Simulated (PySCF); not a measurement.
## How the electrostatic solvation energy scales with the dielectric constant

System: CH3Cd (SMILES [CH3][Cd+]), charge +1, singlet, at a GFN2-xTB geometry (such geometries of metal compounds can be far from the true shape) (core potentials on Cd). Level: HF/def2-SVPD in PySCF. Sums are taken with unrounded values, so a last digit can differ.

IEF-PCM at a fixed geometry gives E(solvent) - E(gas) = -87.39 kcal/mol in 2-propanol (ε = 19.264). Other solvents: tetrahydrofuran (ε = 7.4257), chloroform (ε = 4.7113).

### Question
Estimate the other solvents by scaling with f(ε) = 1 - 1/ε (Born, for a charge).

### Answer
f = 0.9481 for 2-propanol; each estimate is -87.39 × f(ε)/0.9481.
| solvent | f(ε) | estimate (kcal/mol) | IEF-PCM run (kcal/mol) |
|---|---|---|---|
| tetrahydrofuran | 0.8653 | -79.76 | -78.51 |
| chloroform | 0.7877 | -72.61 | -70.51 |
A sphere with this energy has the Born radius q²f/(2|ΔE|) = 1.80 Å. Cavity and dispersion terms are in neither column.
